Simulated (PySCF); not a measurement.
From one molecule to another.

First species: C5H3NS2.
SMILES: `N#CSc1cccs1`

Second species: C₆H₁₃PS.
Numbering: `[CH3:1][C@@H:2]1[CH2:3][CH2:4][CH2:5][CH2:6][P@H:7]1=[S:8]` (hydrogens: H9, H10, H11 on C1; H12 on C2; H13, H14 on C3; H15, H16 on C4; H17, H18 on C5; H19, H20 on C6; H21 on P7)

Structure used (GFN2-xTB), in Å, numbered top down from 1:
```xyz
21
C6H13PS angstrom
C      2.4255   -0.0484    0.6718
C      1.1163    0.0688   -0.0998
C      0.2534    1.2371    0.3705
C     -1.0447    1.3712   -0.4231
C     -1.9987    0.2041   -0.1812
C     -1.4307   -1.1127   -0.6970
P      0.1871   -1.5169    0.0677
S      1.0547   -3.1186   -0.5691
H      2.2281   -0.1614    1.7377
H      3.0433    0.8355    0.5250
H      2.9788   -0.9233    0.3313
H      1.3341    0.1747   -1.1722
H      0.8327    2.1592    0.2737
H      0.0182    1.1068    1.4305
H     -1.5414    2.2998   -0.1334
H     -0.8140    1.4369   -1.4893
H     -2.9494    0.4012   -0.6829
H     -2.1998    0.1192    0.8897
H     -2.1127   -1.9477   -0.5059
H     -1.2555   -1.0729   -1.7785
H     -0.1343   -1.4957    1.4342
```

Levels: PBE0/pcSseg-1 for HOMO energy, LUMO energy and HOMO–LUMO gap. Geometries: GFN2-xTB. Each structure is a single optimised conformer of the isolated species, non-relativistic unless stated; the electronic structure was computed with PySCF and density fitting.

The conformers computed, where there is a choice (atom-mapped SMILES and torsion angles):
- `[N:1]#[C:2][S:3][c:4]1[cH:5][cH:6][cH:7][s:8]1`: C2–S3–C4–C5 0°

The conformers of `C[C@@H]1CCCC[P@H]1=S` aren't listed.

```json
{"property": "HOMO energy", "column X": "-6.39 eV", "column Y": "-6.92 eV"}
{"property": "LUMO energy", "column X": "0.71 eV", "column Y": "-1.12 eV"}
{"property": "HOMO–LUMO gap", "column X": "7.10 eV", "column Y": "5.80 eV"}
```

**Question.** Which column belongs to which species?

**Answer.** Column X is the second species and column Y the first. The first has 11 atoms and 72 electrons, the second 21 and 80.

**Question.** How does each property change from the first species to the second?

**Answer.** HOMO energy +0.53 eV; LUMO energy +1.83 eV; HOMO–LUMO gap +1.30 eV.

Of two timed runs behind this (PBE0/pcSseg-1 NMR shielding; inputs of 11 to 21 atoms), the shorter took 19 s of wall time and the longer 78 s, on one thread of Arm Neoverse N1 (where recorded). Some hosts were shared with other jobs, which can slow a run.
